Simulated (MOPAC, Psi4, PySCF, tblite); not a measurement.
Intermolecular potential of F4Si ··· C6F6 (SMILES F[Si](F)(F)F and Fc1c(F)c(F)c(F)c(F)c1F). Monomers: optimised at B3LYP-D3(BJ) (def2-TZVP), held rigid. Orientation: lowest of the rigid-body minima from ten starts at GFN2-xTB. The monomers approach along the line of their centres of mass (distance R); nothing else relaxes.

Levels: PM3, restricted, heats of formation (MOPAC); GFN2-xTB (tblite); RKS-B3LYP/6-31G* = restricted B3LYP/6-31G*, spherical d, no counterpoise correction run with PySCF; SAPT0/jun-cc-pVDZ, frozen core (Psi4).

Interaction energies in kJ/mol; the last columns give the difference from SAPT0:

| R / Å | PM3 | GFN2-xTB | RKS-B3LYP/6-31G* | SAPT0/jun-cc-pVDZ | PM3 − SAPT0/jun-cc-pVDZ | GFN2-xTB − SAPT0/jun-cc-pVDZ | RKS-B3LYP/6-31G* − SAPT0/jun-cc-pVDZ |
|---|---|---|---|---|---|---|---|
| 3.44 | 53.33 | 4.05 | 26.26 | 37.15 | 16.18 | -33.10 | -10.90 |
| 3.56 | 40.21 | -4.80 | 13.42 | 22.57 | 17.64 | -27.37 | -9.15 |
| 3.81 | 24.15 | -12.81 | 0.34 | 6.21 | 17.94 | -19.02 | -5.87 |
| 4.00 | 17.12 | -13.92 | -2.85 | 0.84 | 16.28 | -14.76 | -3.69 |
| 4.18 | 12.14 | -13.33 | -3.43 | -1.47 | 13.61 | -11.86 | -1.96 |
| 4.43 | 7.14 | -11.59 | -2.74 | -2.55 | 9.68 | -9.04 | -0.19 |
| 4.72 | 3.70 | -9.35 | -1.60 | -2.55 | 6.25 | -6.80 | 0.94 |
| 4.97 | 2.10 | -7.60 | -0.91 | -2.22 | 4.32 | -5.38 | 1.31 |
| 5.48 | 0.69 | -4.84 | -0.30 | -1.49 | 2.18 | -3.35 | 1.19 |
| 6.17 | 0.20 | -2.62 | -0.13 | -0.82 | 1.02 | -1.79 | 0.70 |
| 7.23 | 0.07 | -1.10 | -0.08 | -0.36 | 0.43 | -0.74 | 0.28 |
| 8.47 | 0.05 | -0.47 | -0.05 | -0.16 | 0.20 | -0.32 | 0.10 |

PM3 is furthest from SAPT0/jun-cc-pVDZ at 3.81 (17.94 kJ/mol, above); its mean absolute difference over the points is 8.81 kJ/mol.

GFN2-xTB is furthest from SAPT0/jun-cc-pVDZ at 3.44 (-33.10 kJ/mol, below); its mean absolute difference over the points is 11.13 kJ/mol.

RKS-B3LYP/6-31G* is furthest from SAPT0/jun-cc-pVDZ at 3.44 (-10.90 kJ/mol, below); its mean absolute difference over the points is 3.02 kJ/mol.
